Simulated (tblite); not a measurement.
Species: C6H9GeNO.
Atom-mapped SMILES: `[CH2:1]=[C:2]=[C:3]=[C:4]([CH2:5][GeH3:6])[C:7]([NH2:8])=[O:9]` (hydrogens: H10, H11 on C1; H12, H13 on C5; H14, H15, H16 on Ge6; H17, H18 on N8)

Computed with GFN2-xTB (tblite), gas phase: L-BFGS steps from a force-field or distance-geometry start until the largest atomic force falls under 0.01 eV/Å.

Step 7: E = -714.1599 eV
```
atom  x, y, z in Å  |  force x, y, z in eV/Å
C1      3.5466   -0.2501    0.8002    0.220  -0.027   0.080
C2      2.3151   -0.0980    0.3923   -0.098   0.025  -0.019
C3      1.1346    0.0869    0.0123   -0.052   0.066  -0.004
C4     -0.0999    0.2256   -0.4389    0.022   0.021   0.062
C5     -0.7956   -0.8936   -1.1263    0.147  -0.039  -0.198
Ge6    -2.1822   -1.7189   -0.0045   -0.114   0.134   0.050
C7     -0.8557    1.4877   -0.2490   -0.017   0.156   0.066
N8     -0.2413    2.4770    0.4487    0.066   0.243   0.095
O9     -1.9761    1.6514   -0.6919   -0.130  -0.241  -0.066
H10     4.0736    0.5466    1.2994    0.040  -0.007   0.029
H11     4.0766   -1.1766    0.6514    0.017   0.011  -0.006
H12    -0.0720   -1.6623   -1.3930    0.117  -0.077  -0.035
H13    -1.2683   -0.5537   -2.0468   -0.054   0.182   0.004
H14    -1.5512   -2.2488    1.2359    0.045  -0.036   0.149
H15    -2.7997   -2.8778   -0.7106   -0.029  -0.050  -0.078
H16    -3.2341   -0.7501    0.3618   -0.143   0.070   0.076
H17     0.6666    2.4156    0.8795   -0.063  -0.245  -0.164
H18    -0.7458    3.3453    0.5678    0.024  -0.187  -0.041
```

Step 8: E = -714.1702 eV
```
atom  x, y, z in Å  |  force x, y, z in eV/Å
C1      3.5519   -0.2506    0.8028   -0.087   0.015  -0.024
C2      2.3151   -0.0977    0.3945    0.170  -0.003   0.063
C3      1.1351    0.0953    0.0154    0.056   0.011   0.023
C4     -0.0977    0.2265   -0.4390   -0.137   0.129   0.028
C5     -0.7937   -0.8902   -1.1293    0.149   0.030  -0.081
Ge6    -2.1808   -1.7105   -0.0070   -0.152   0.081   0.110
C7     -0.8616    1.4887   -0.2516    0.045  -0.017   0.052
N8     -0.2393    2.4723    0.4458   -0.020   0.145   0.009
O9     -1.9851    1.6444   -0.6920    0.004  -0.196   0.000
H10     4.0791    0.5453    1.3022    0.035   0.003   0.032
H11     4.0817   -1.1763    0.6514    0.007   0.005  -0.008
H12    -0.0683   -1.6542   -1.3905    0.149  -0.169  -0.101
H13    -1.2700   -0.5440   -2.0429   -0.053   0.174  -0.068
H14    -1.5563   -2.2483    1.2349    0.054  -0.016   0.135
H15    -2.7981   -2.8733   -0.7068   -0.032  -0.050  -0.098
H16    -3.2404   -0.7515    0.3668   -0.118   0.074   0.058
H17     0.6703    2.3973    0.8722   -0.113  -0.185  -0.167
H18    -0.7508    3.3332    0.5616    0.044  -0.030   0.036
```

Problem. Estimate the geometry and energy of step 9. (The exact step hangs on the optimiser's Hessian estimate; all steps are aligned on step 8, rigid shifts and turns removed.)

Solution. E = -714.1790 eV, largest force 0.234 eV/Å
```
atom  x, y, z in Å  |  force x, y, z in eV/Å
C1      3.5538   -0.2505    0.8043    0.033   0.005   0.015
C2      2.3177   -0.0973    0.3971    0.081   0.013   0.031
C3      1.1381    0.1020    0.0188   -0.158   0.009  -0.057
C4     -0.0989    0.2292   -0.4388    0.123   0.100   0.097
C5     -0.7894   -0.8873   -1.1337    0.093   0.059   0.009
Ge6    -2.1823   -1.7024   -0.0071   -0.121   0.012   0.118
C7     -0.8653    1.4900   -0.2524   -0.031  -0.141  -0.008
N8     -0.2382    2.4708    0.4434   -0.086  -0.024  -0.095
O9     -1.9926    1.6346   -0.6924    0.159  -0.129   0.088
H10     4.0843    0.5446    1.3051   -0.001  -0.032   0.008
H11     4.0861   -1.1765    0.6512   -0.027   0.044  -0.004
H12    -0.0625   -1.6513   -1.3905    0.114  -0.157  -0.130
H13    -1.2723   -0.5328   -2.0410   -0.016   0.128  -0.080
H14    -1.5591   -2.2483    1.2372    0.036   0.018   0.086
H15    -2.7976   -2.8709   -0.7059   -0.022  -0.015  -0.086
H16    -3.2481   -0.7507    0.3720   -0.093   0.073   0.044
H17     0.6721    2.3791    0.8635   -0.112  -0.116  -0.140
H18    -0.7545    3.3242    0.5576    0.027   0.154   0.106
```

The energy changes by -0.0088 eV. The first-order estimate −F·Δx gives -0.0130 eV and the mean of the old and new forces, exact on a quadratic surface, -0.0087 eV. The step makes an angle of 57° with the force vector and moves no atom by more than 0.020 Å.

What follows is the cost of the whole relaxation. On one thread, Intel Xeon (x86_64), on a shared host, this took 2.1 s wall.
